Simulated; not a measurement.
The numbers below are computed, except where a source is named.
Task: Neutral oganesson, [Rn] 5f14 6d10 7s2 7p6. Level of theory: non-relativistic Kohn-Sham, PBE, spin-polarised, spherical densities, point nucleus (a radial shooting solver on a logarithmic mesh with Libxc functionals). Every spin shell is full or empty, so the densities are truly spherical. Functionals are evaluated on that one density, not self-consistently. Rank these orbital-free kinetic functionals by their error against the exact value of the orbitals, and give that value: Thomas-Fermi, von Weizsacker, TF + vW/9, TF + vW/5, Perdew 92, Thakkar, LKT, PG1, DePristo-Kress, Ernzerhof.

Result: Exact: 46322.7 hartree. From best to worst, with 100 (|E| - |E exact|)/|E exact| (equal figures are ties): DePristo-Kress -0.21, Ernzerhof -0.46, Perdew 92 -0.62, TF + vW/9 -0.63, Thakkar -0.89, TF + vW/5 +2.13, Thomas-Fermi -4.08, PG1 +10.68, LKT +13.75, von Weizsacker -68.94.

Time and hardware: the run behind this took 0.54 s on one thread (processor not recorded).
